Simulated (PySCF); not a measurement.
The PySCF input:
```python
from pyscf import gto, scf, dft

mol = gto.Mole()
mol.atom = '''
    Si    1.386954   -0.021938   -0.009809
    Si   -1.034233    0.035982   -0.008758
    H    -1.468076    1.450457   -0.253429
    H    -1.419395   -0.506718    1.323425
    H    -1.490679   -0.860556   -1.078939
'''
mol.basis = 'sto-3g'
mol.charge = 1
mol.spin = 0
mol.verbose = 4
mol.build()

mf = dft.RKS(mol)
mf.xc = 'pbe0'
mf.kernel()
g = mf.nuc_grad_method()
grad = g.kernel()
```

Q: What is the computed total energy (PBE0/STO-3G, gradient in PySCF)?

A: -573.5254 Eh

Q: What is the computed HOMO energy (PBE0/STO-3G, gradient)?

A: -11.25 eV

Q: Predict the HOMO-LUMO gap from PBE0/STO-3G, gradient.

A: 3.88 eV

Q: Estimate the Mulliken (on the basis functions themselves) charges in atom order that PBE0/STO-3G, gradient returns for this input.

A: Si1 0.79, Si2 0.34, H3 -0.04, H4 -0.05, H5 -0.05
